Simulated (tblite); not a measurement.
Parent: `[CH3:1]/[C:2]([CH:3]=[O:4])=[N:5]/[SiH2:6][O:7][SiH3:8]` with C1–C2–C3–O4 0°, C2–N5–Si6–O7 1°, C3H9NO2Si2.

Structures optimised with GFN2-xTB, isolated species. One conformer each, not checked by frequencies here.

```
coordinate of the parent    value
                   C1–C2  1.493 Å
                   C2–C3  1.501 Å
                   C3=O4  1.202 Å
                   C2=N5  1.257 Å
                  N5–Si6  1.711 Å
                  Si6–O7  1.624 Å
                  O7–Si8  1.618 Å
                C1–C2–C3   115.6°
                C1–C2–N5   121.8°
                C3–C2–N5   122.6°
                C2–C3–O4   124.5°
               C2–N5–Si6   140.6°
               N5–Si6–O7   118.2°
              Si6–O7–Si8   174.3°
```

Task: How does the shared frame change in `[CH3:1][O:2][SiH2:3]/[N:4]=[C:5](/[CH3:6])[CH:7]=[O:8]` with C1–O2–Si3–N4 58°, O2–Si3–N4–C5 163°, N4–C5–C7–O8 5°, C4H9NO2Si? Atoms pair as C1 = C6, C2 = C5, C3 = C7, O4 = O8, N5 = N4, Si6 = Si3, O7 = O2 (parent first).

Result: 
```json
{"parent": "C1–C2", "relative": "C6–C5", "value in the relative": "1.494 Å", "change": "+0.001"}
{"parent": "C2–C3", "relative": "C5–C7", "value in the relative": "1.495 Å", "change": "-0.006"}
{"parent": "C3=O4", "relative": "C7=O8", "value in the relative": "1.203 Å", "change": "+0.001"}
{"parent": "C2=N5", "relative": "C5=N4", "value in the relative": "1.257 Å", "change": "0.000"}
{"parent": "N5–Si6", "relative": "N4–Si3", "value in the relative": "1.742 Å", "change": "+0.031"}
{"parent": "Si6–O7", "relative": "Si3–O2", "value in the relative": "1.623 Å", "change": "-0.001"}
{"parent": "C1–C2–C3", "relative": "C6–C5–C7", "value in the relative": "117.0°", "change": "+1.4"}
{"parent": "C1–C2–N5", "relative": "C6–C5–N4", "value in the relative": "122.7°", "change": "+0.9"}
{"parent": "C3–C2–N5", "relative": "C7–C5–N4", "value in the relative": "120.3°", "change": "-2.3"}
{"parent": "C2–C3–O4", "relative": "C5–C7–O8", "value in the relative": "121.8°", "change": "-2.7"}
{"parent": "C2–N5–Si6", "relative": "C5–N4–Si3", "value in the relative": "127.3°", "change": "-13.3"}
{"parent": "N5–Si6–O7", "relative": "N4–Si3–O2", "value in the relative": "106.4°", "change": "-11.8"}
```

Of the parent's bonds, N5–Si6 changes most (+0.031 Å). Bonds of the relative outside the shared frame: C1–O2 1.394 Å.

The numbers are calculated, not measured.

Of two timed runs behind this (GFN2-xTB geometry optimisation; inputs of 17 atoms), the shorter took 1.4 s of wall time and the longer 1.9 s, on one thread of Arm Neoverse N1 or Arm Neoverse V2. The hosts were shared, so the times are rough.
